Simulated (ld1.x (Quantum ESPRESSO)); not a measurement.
## Pseudopotential generation for cobalt: TM semilocal, PBE, scalar-relativistic.

ld1.x (Quantum ESPRESSO) 7.5 was run on this input:

```
&input
   title='Co', zed=27., rel=1, dft='PBE', iswitch=3,
   config='[Ar] 3d7 4s2 4p0',
   nld=3, rlderiv=2.05, eminld=-7.0, emaxld=5.0, deld=0.02
 /
 &inputp
   pseudotype=1, tm=.true., lloc=0,
   nlcc=.true., new_core_ps=.true., rcore=1.15,
   file_pseudopw='Co.pp', file_wfcaegen='ae.wfc', file_wfcncgen='nc.wfc'
 /
3
3P  2  1   6.00   0.00  1.35  1.35  0.0
3D  3  2   7.00   0.00  1.65  1.65  0.0
4S  1  0   2.00   0.00  1.90  1.90  0.0
 &test
   configts(1)='3p6 3d7 4s2 4p0'
 /
```

Command:

```bash
ld1.x < Co.in > Co.out
```

Resulting log (shortened: banner, matrices, multipoles, cross overlaps and the repeated all-electron block are left out):

```
Program LD1 v.7.5
     --------------------------- All-electron run ----------------------------

     Co
     scalar relativistic calculation

     atomic number is 27.00
     dft =PBE   lsd =0 sic =0 latt =0  beta=0.20 tr2=1.0E-14
     Exchange-correlation= PBE
                           (   1   4   3   4   0   0   0)
     mesh =1193 r(mesh) =  99.89935 a.u. xmin = -7.00 dx = 0.01250
     1 Ry =  13.60569312 eV, c = 137.03599908

     n l     nl                  e(Ry)          e(Ha)          e(eV)
     1 0     1S 1( 2.00)      -558.0826      -279.0413     -7593.1006
     2 0     2S 1( 2.00)       -66.0755       -33.0378      -899.0036
     2 1     2P 1( 6.00)       -56.5897       -28.2948      -769.9416
     3 0     3S 1( 2.00)        -7.5266        -3.7633      -102.4044
     3 1     3P 1( 6.00)        -4.8242        -2.4121       -65.6364
     3 2     3D 1( 7.00)        -0.6030        -0.3015        -8.2040
     4 0     4S 1( 2.00)        -0.4020        -0.2010        -5.4697
     4 1     4P 1( 0.00)        -0.0938        -0.0469        -1.2766

     final scf error:  8.6E-15 reached in  32 iterations

     Etot =   -2786.294851 Ry,   -1393.147426 Ha,  -37909.472698 eV

     Ekin =    2822.267919 Ry,    1411.133959 Ha,   38398.911213 eV
     Encl =   -6674.713191 Ry,   -3337.356595 Ha,  -90814.099355 eV
     Eh   =    1184.776043 Ry,     592.388022 Ha,   16119.699266 eV
     Exc  =    -118.625623 Ry,     -59.312811 Ha,   -1613.983821 eV

     normalization and overlap integrals

     s(1S/1S) =  1.000000  <r> =   0.0562  <r2> =    0.0042  r(max) =   0.0366
     s(2S/2S) =  1.000000  <r> =   0.2555  <r2> =    0.0770  r(max) =   0.2131
     s(2P/2P) =  1.000000  <r> =   0.2250  <r2> =    0.0622  r(max) =   0.1723
     s(3S/3S) =  1.000000  <r> =   0.7736  <r2> =    0.6913  r(max) =   0.6648
     s(3P/3P) =  1.000000  <r> =   0.8160  <r2> =    0.7864  r(max) =   0.6816
     s(3D/3D) =  1.000000  <r> =   1.0711  <r2> =    1.5569  r(max) =   0.6648
     s(4S/4S) =  1.000000  <r> =   2.8937  <r2> =    9.7888  r(max) =   2.3202
     s(4P/4P) =  1.000000  <r> =   4.4224  <r2> =   23.7598  r(max) =   3.2517

     ------------------------ End of All-electron run ------------------------

     --------------------- Generating NC pseudopotential ---------------------

      Generating local pot.: lloc=0, matching radius rcloc =   1.9000

      Computing core charge for nlcc:

       r > 1.15 : true rho core
      Core charge pseudized with two Bessel functions
      Integrated core pseudo-charge :   2.43

      Wfc   3P  rcut= 1.355  Using Troullier-Martins method

      Wfc   3D  rcut= 1.656  Using Troullier-Martins method

     ------------------- End of pseudopotential generation -------------------

     Computing logarithmic derivative in   2.06047
     Computing logarithmic derivative in   2.06047
     Computing the partial wave expansion
       no projector for channel:   0
     R is outside the sphere for l=    1 j= 0.00
     R is outside the sphere for l=    2 j= 0.00

     ---------------------- Testing the pseudopotential ----------------------

     Co
     scalar relativistic calculation

     atomic number is 27.00   valence charge is 15.00
     dft =PBE   lsd =0 sic =0 latt =0  beta=0.20 tr2=1.0E-14
     mesh =1193 r(mesh) =  99.89935 xmin = -7.00 dx = 0.01250

     n l     nl             e AE (Ry)        e PS (Ry)    De AE-PS (Ry)
     2 1     3P   1( 6.00)       -4.82419       -4.82419        0.00000
     3 2     3D   1( 7.00)       -0.60298       -0.60298        0.00000
     1 0     4S   1( 2.00)       -0.40202       -0.40202        0.00000
     3 1     4P   1( 0.00)       -0.09383       -0.09435        0.00052

     eps = 7.7E-15  iter = 12

     Etot =   -2786.294851 Ry,   -1393.147426 Ha,  -37909.472698 eV
     Etotps =  -213.168598 Ry,    -106.584299 Ha,   -2900.306526 eV

     Ekin =     131.686429 Ry,      65.843214 Ha,    1791.685140 eV
     Encl =    -309.954096 Ry,    -154.977048 Ha,   -4217.140319 eV
     Ehrt =     181.436636 Ry,      90.718318 Ha,    2468.571192 eV
     Ecxc =     -29.889827 Ry,     -14.944913 Ha,    -406.671813 eV
     (Ecc =      -3.301861 Ry,      -1.650930 Ha,     -44.924103 eV)
     Epseu=    -186.447739 Ry,     -93.223870 Ha,   -2536.750726 eV

     ---------------------- End of pseudopotential test ----------------------
```

Generation and configuration tests took about 1.1 s on one core of a shared server CPU.
